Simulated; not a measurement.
All-electron atom: Zn3+ in [Ar] 3d9.

Calculated with a radial shooting solver on a logarithmic mesh with Libxc functionals: non-relativistic Kohn-Sham, B86b exchange with PBE correlation, spin-unpolarised, spherical densities, point nucleus.

Energy parts (eV):
total: -48355.000
kinetic: 48322.991
electron-nucleus: -114664.831
Hartree: 19892.890
exchange-correlation: -1906.050

Orbitals (lengths in bohr, moments of r in powers of bohr; <r^-3> diverges for s and p1/2; r(max) is where P^2 peaks; r(90%) holds 90 % of the orbital's charge):
orbital	occ.	eigenvalue (eV)	r(max)	r(90%)	<r^-3>
1s	2	-9449.527	0.03371	0.0910	-
2s	2	-1174.959	0.1925	0.355	-
2p	6	-1040.575	0.1535	0.326	756.0
3s	2	-166.7977	0.5959	1.03	-
3p	6	-123.9619	0.5945	1.09	98.49
3d	9	-51.0969	0.5580	1.39	10.48

The highest occupied level is 3d at -51.097 eV. Summed over all electrons, <r^2> = 12.74 bohr^2, which gives a Langevin (diamagnetic) susceptibility term of -10.1 x 10^-6 cm^3/mol. The electron density at the nucleus is 1.846e+04 e/bohr^3. For comparison, the ionisation energy in NIST's Atomic Spectra Database is 59.57 eV (measured). In exact Kohn-Sham theory the highest level is minus the ionisation energy, but local and semilocal functionals leave it too shallow, through self-interaction and a potential that decays too fast; potentials with the right tail come closer. Virial ratio -V/T = 2.00066.

Beside tabulated values, note that spin-unpolarised runs miss the spin-polarisation part of the exchange energy of open shells.

The calculation behind this took 0.05 s of wall time on one thread (processor not recorded).
